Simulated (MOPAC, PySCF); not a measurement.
closo-1,10-C2B8H10, neutral singlet in the gas phase. 

Z-matrix (Å, degrees):
```
B
H 1 1.1980
C 1 1.5972 2 120.38
H 3 1.0866 1 125.38 2 0.00
B 3 1.5972 4 125.38 1 -180.00
H 5 1.1980 3 120.38 4 0.00
B 3 1.5972 4 125.38 1 90.00
H 7 1.1980 3 120.38 4 0.00
B 3 1.5972 4 125.38 1 -90.00
H 9 1.1980 3 120.38 4 0.00
B 1 1.8071 2 122.34 3 142.91
H 11 1.1980 1 122.34 2 -8.77
C 11 1.5972 12 120.38 1 -142.91
H 13 1.0866 11 125.38 12 0.00
B 13 1.5972 14 125.38 11 -180.00
H 15 1.1980 13 120.38 14 0.00
B 13 1.5972 14 125.38 11 -90.00
H 17 1.1980 13 120.38 14 0.00
B 13 1.5972 14 125.38 11 90.00
H 19 1.1980 13 120.38 14 0.00
```
Charge 0, multiplicity 1.

All levels are single points at this geometry (PBE0-D3(BJ)/def2-SVP); Pople sets use spherical d functions. Orbital energies aren't observables, and empty levels follow the basis.

```csv
level,HOMO (eV),LUMO (eV),gap (eV),dipole (D),"vertical IE, Delta-SCF (eV)"
PBE0-D3(BJ)/def2-SVP in PySCF,-8.87,-1.19,7.68,0.00,10.62
PBE/6-31G* in PySCF,-7.60,-1.82,5.78,0.00,10.16
HF/6-31G* in PySCF,-11.09,2.57,13.65,0.00,10.02
AM1 in MOPAC,-10.12,0.15,10.27,0.00,–
PM3 in MOPAC,-12.42,-1.26,11.17,0.00,–
PM7 in MOPAC,-11.14,-2.65,8.49,0.00,–
```
